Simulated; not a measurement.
Results of a calculation; reference values are marked as such.
Initial-state core-level shifts of the lawrencium ion Lr2+ when its valence configuration changes from [Rn] 5f14 7s1. Level of theory: scalar-relativistic Kohn-Sham, LDA (Slater exchange, Perdew-Wang correlation), spin-unpolarised, spherical densities, point nucleus (a radial shooting solver on a logarithmic mesh with Libxc functionals). Shifts are changes of the shell-averaged eigenvalues in eV (positive: less bound).

| valence | 2s | 4p | 5s | 5p |
|---|---|---|---|---|
| 5f13 6d1 7s1 | -6.611 | -6.916 | -6.780 | -6.629 |
| 5f13.5 6d1 7s0.5 | -2.447 | -2.613 | -2.548 | -2.473 |
| 5f12 6d1 7s2 | -15.396 | -15.980 | -15.642 | -15.308 |
| 5f14 7p1 | -1.871 | -1.865 | -1.865 | -1.867 |
| 5f13 7s1 7p1 | -10.279 | -10.538 | -10.403 | -10.258 |
| 5f12 6d3 | -11.627 | -12.297 | -11.958 | -11.616 |
| 5f12 7s1 7p2 | -21.054 | -21.573 | -21.220 | -20.886 |
| 5f13 7s2 | -8.434 | -8.698 | -8.565 | -8.420 |
| 5f12 6d2 7p1 | -15.247 | -15.879 | -15.540 | -15.201 |

Time and hardware: 10 timed runs behind this took 0.24 to 0.3 s of wall time each (median 0.26 s), on one thread (processor not recorded).
